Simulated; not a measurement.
## Nudged elastic band run: CuSi₁₆, charge +1

The input (input.yaml):

```yaml
crystal:
  lattice:
    - [0.0, 5.43, 5.43]
    - [5.43, 0.0, 5.43]
    - [5.43, 5.43, 0.0]
  atoms:
    - { symbol: Si, position: [0.01511325, -0.00462043, -0.00517722] }
    - { symbol: Si, position: [0.14096387, 0.11844736, 0.11899513] }
    - { symbol: Si, position: [0.00538102, 0.00666961, 0.49414254] }
    - { symbol: Si, position: [0.14075926, 0.11911523, 0.62174972] }
    - { symbol: Si, position: [0.00489599, 0.49368741, 0.00842972] }
    - { symbol: Si, position: [0.14096182, 0.62228533, 0.11901104] }
    - { symbol: Si, position: [0.00532828, 0.49455255, 0.49416698] }
    - { symbol: Si, position: [0.0854119, 0.63790227, 0.63952292] }
    - { symbol: Si, position: [0.51544974, -0.00338381, -0.0031077] }
    - { symbol: Si, position: [0.64177861, 0.11975316, 0.11936149] }
    - { symbol: Si, position: [0.5152996, -0.00293756, 0.49125465] }
    - { symbol: Si, position: [0.6169696, 0.13455474, 0.62453508] }
    - { symbol: Si, position: [0.51544554, 0.49168904, -0.00310212] }
    - { symbol: Si, position: [0.61687147, 0.62415002, 0.13547574] }
    - { symbol: Si, position: [0.45767359, 0.51418301, 0.51458897] }
    - { symbol: Si, position: [0.61691327, 0.62462134, 0.62454218] }
    - { symbol: Cu, position: [0.82807818, 0.38989623, 0.39284177] }
total_charge: 1
basis:
  ecutwfc: 420.0
kpoints:
  mp_grid: { grid: [2, 2, 2] }
hamiltonian:
  xc: pbesol
  pseudopotentials: { kind: paw, paw: { folder: soft_1 } }
scf:
  occupations: { method: fermi_dirac, width: 0.05 }
  lower_state_search: "off"
neb:
  images: 7
  f_tol: 0.03
  initial_path: linear
  max_iterations: 42
  optimiser: fire
  final_atoms:
    - { symbol: Si, position: [0.01094286, 0.01095087, -0.03552159] }
    - { symbol: Si, position: [0.11491031, 0.11500121, 0.12646272] }
    - { symbol: Si, position: [-0.00500479, -0.00500948, 0.50010592] }
    - { symbol: Si, position: [0.13627901, 0.13628795, 0.59195387] }
    - { symbol: Si, position: [-0.01369823, 0.49993646, 0.01214432] }
    - { symbol: Si, position: [0.11633701, 0.64140027, 0.12678507] }
    - { symbol: Si, position: [-0.00525901, 0.51025961, 0.50048915] }
    - { symbol: Si, position: [0.11699558, 0.62200318, 0.63980519] }
    - { symbol: Si, position: [0.49985948, -0.01370149, 0.01215873] }
    - { symbol: Si, position: [0.64140032, 0.1162897, 0.12677548] }
    - { symbol: Si, position: [0.5102659, -0.0052546, 0.50047203] }
    - { symbol: Si, position: [0.62200217, 0.11696427, 0.63982923] }
    - { symbol: Si, position: [0.50105979, 0.50100561, 0.01213271] }
    - { symbol: Si, position: [0.6141055, 0.61411629, 0.15868791] }
    - { symbol: Si, position: [0.49001319, 0.48999383, 0.52985212] }
    - { symbol: Si, position: [0.62170856, 0.62171585, 0.63970503] }
    - { symbol: Cu, position: [1.27868742, 0.27869226, 0.16219514] }
  order_check: true
```

Run as:

```bash
$ dft run input.yaml --threads 1 --pin off --max-ram 3072MiB --backend cpu --events-out ev --progress --plain --runs-dir out
```

Output, in part (warnings, iteration lines):

```
NEB end point (image 0): max|allowed force component| = 1.110e-2 eV/Å (the criterion of neb.relax_end_points is 1.000e-2)
NEB end point (image 8): max|allowed force component| = 1.122e-2 eV/Å (the criterion of neb.relax_end_points is 1.000e-2)
NEB iter   1: max|band force component| = 5.193e0 eV/Å  barrier→ = 1.3471 eV  barrier← = 1.3654 eV  Δτ_max = 0.0785 Å  (91 SCF iters)
NEB iter   2: max|band force component| = 2.073e0 eV/Å  barrier→ = 0.7137 eV  barrier← = 0.7321 eV  Δτ_max = 0.1037 Å  (55 SCF iters)
NEB iter   3: max|band force component| = 1.124e0 eV/Å  barrier→ = 0.5056 eV  barrier← = 0.5240 eV  Δτ_max = 0.0237 Å  (54 SCF iters)
NEB iter   4: max|band force component| = 6.751e-1 eV/Å  barrier→ = 0.4202 eV  barrier← = 0.4386 eV  Δτ_max = 0.0351 Å  (42 SCF iters)
NEB iter   5: max|band force component| = 5.879e-1 eV/Å  barrier→ = 0.3565 eV  barrier← = 0.3749 eV  Δτ_max = 0.0377 Å  (48 SCF iters)
NEB iter   6: max|band force component| = 6.643e-1 eV/Å  barrier→ = 0.3399 eV  barrier← = 0.3583 eV  Δτ_max = 0.0148 Å  (51 SCF iters)
NEB iter   7: max|band force component| = 4.629e-1 eV/Å  barrier→ = 0.3085 eV  barrier← = 0.3269 eV  CI = image 4  Δτ_max = 0.0237 Å  (42 SCF iters)
NEB iter   8: max|band force component| = 3.309e-1 eV/Å  barrier→ = 0.2783 eV  barrier← = 0.2967 eV  CI = image 4  Δτ_max = 0.0218 Å  (45 SCF iters)
[... lines left out ...]
NEB iter  42: max|band force component| = 1.569e-1 eV/Å  barrier→ = 0.0159 eV  barrier← = 0.0342 eV  CI = image 1  Δτ_max = 0.0015 Å  (28 SCF iters)
Error: NEB band did not converge after 42 iterations: max|band force component| = 1.57e-1 eV/Å (threshold 3.0e-2); raise `neb.max_iterations` in a new run, which can start from the last band evaluated (`neb.initial_path`, with `crystal.atoms` and `neb.final_atoms` set to its first and last images), …
```

It did not converge within its limit. The band force fell under the threshold earlier too, but the program's further tests of the path sent the band on. The band didn't meet its force threshold, so its energies are provisional: the largest band force was still 0.16 eV/Å, and over the last iterations the top stayed at 0.02 eV. Limits of this set-up: coarse k mesh, PAW files made for another functional, charged cell in a uniform background, uncorrected.

Final band (atoms are numbered from 1 in the order of the input):

```csv
image,path coordinate (Å),energy (eV),Si12–Cu17 (Å),Si14–Cu17 (Å),Si15–Cu17 (Å)
0,0.00,0.000,2.54,2.55,2.32
1,0.52,0.016,2.51,2.81,2.35
2,1.03,0.011,2.76,2.97,2.48
3,1.54,-0.010,3.10,3.18,2.74
4,2.03,0.010,3.46,3.49,3.24
5,2.50,-0.008,3.83,3.83,3.75
6,2.97,0.002,4.18,4.12,4.26
7,3.45,0.013,4.29,4.31,4.39
8,3.92,-0.018,3.96,4.43,3.96
```

Time of the run: 38 min on 1 thread of Arm Neoverse V1, with other jobs on the host, peak memory 1.1 GiB.
